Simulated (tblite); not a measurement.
Compound: C4H10N2OSi3.
SMILES with atom numbers: `[CH3:1][C:2](=[O:3])[NH:4][Si:5]1([C:6]#[N:7])[SiH2:8][CH2:9][SiH2:10]1` (hydrogens: H11, H12, H13 on C1; H14 on N4; H15, H16 on Si8; H17, H18 on C9; H19, H20 on Si10)

Geometry (GFN2-xTB, Å), atoms numbered from 1 in this order:
```
atom  x, y, z in Å
C1     3.1898   -0.0130   -0.4703
C2     1.7078   -0.0161   -0.2018
O3     0.9126    0.6986   -0.7960
N4     1.2426   -0.8366    0.7503
Si5   -0.5225   -0.7097    0.9612
C6    -0.6649   -2.0149    2.2965
N7    -0.8343   -2.8008    3.1159
Si8   -1.3697    1.4799    1.1364
C9    -2.2444    1.1544   -0.5543
Si10  -1.7872   -0.6631   -1.0245
H11    3.6955    0.5197    0.3343
H12    3.5771   -1.0287   -0.5121
H13    3.3905    0.4963   -1.4086
H14    1.8836   -1.4283    1.2551
H15   -2.3516    1.7030    2.2106
H16   -0.4795    2.6433    1.1452
H17   -1.8814    1.8471   -1.3110
H18   -3.3206    1.3154   -0.5055
H19   -2.9840   -1.5213   -1.0333
H20   -1.1645   -0.8146   -2.3404
```

All values are computed: GFN2-xTB (tblite) harmonic vibrations without scaling, gas phase. Against measured fundamentals such values can be off by several per cent, at times by over 20. Modes of hydrogen on silicon can be 10 to 20 % off. One conformer, not necessarily the lowest.

Harmonic wavenumbers (cm⁻¹): 51.0, 55.5, 59.0, 67.7, 74.3, 77.9, 95.0, 162.3, 171.8, 266.0, 273.9, 314.5, 341.6, 358.0, 380.9, 397.5, 420.6, 479.6, 484.2, 534.4, 562.9, 574.4, 594.7, 600.9, 640.6, 654.1, 710.3, 721.3, 769.6, 797.0, 811.5, 957.8, 970.2, 998.3, 1002.4, 1114.0, 1177.2, 1370.4, 1391.1, 1454.6, 1464.9, 1465.8, 1671.3, 2159.1, 2166.4, 2228.1, 2239.1, 2314.2, 2988.6, 3010.8, 3012.2, 3029.0, 3058.8, 3450.4.

A = 870.6, B = 793.4, C = 559.0 MHz; mass 186.010 u (most abundant isotopes); point group C1, symmetry number 1.

What is the zero-point energy?

½Σν̃ = 28599 cm⁻¹ = 342.12 kJ/mol.

What is S at 298.15 K and 1 bar for an ideal gas of classical rigid rotors and harmonic oscillators?

Translation 174.03, rotation 130.12, vibration 212.58: S = 516.7 J/(mol K).

And Cp and H(298.15 K) − H(0)?

Cp = 227.06 J/(mol K), of which vibrations give 193.80 (their classical limit is 54 R = 449.0); H(298.15 K) − H(0) = 41.68 kJ/mol without the zero-point energy, 31.76 from vibrations.

How do the functions run with temperature in this model?

```csv
T (K),S (J/(mol K)),Cp (J/(mol K)),H − H(0) (kJ/mol),G − H(0) (kJ/mol),ln q(vib)
100,339.6,111.8,7.46,-26.50,3.66
200,436.7,175.1,21.83,-65.50,8.41
300,518.1,227.9,42.10,-113.34,12.83
500,652.7,299.1,95.41,-230.97,20.91
800,808.2,361.6,195.37,-451.20,31.30
1000,892.0,388.7,270.53,-621.42,37.32
```

q(vib) and H(0) count from the zero-point level.

Which modes carry the vibrational entropy at 298.15 K?

51.0 cm⁻¹: 19.99; 55.5 cm⁻¹: 19.29; 59.0 cm⁻¹: 18.79; 67.7 cm⁻¹: 17.65; 74.3 cm⁻¹: 16.89; 77.9 cm⁻¹: 16.50 J/(mol K); the other 48 give 103.47 together.

Hindered rotation and anharmonicity are outside this model. Other conformers, if any are populated, would add a mixing term that is left out. The structure is chiral; the term R ln 2 for an equal mix with its mirror image is left out.

The GFN2-xTB harmonic vibrations run behind this (20 atoms in its input) took 1.2 s of wall time on one thread of Arm Neoverse V2, with a peak memory of 0.18 GiB. The host was shared with other jobs.
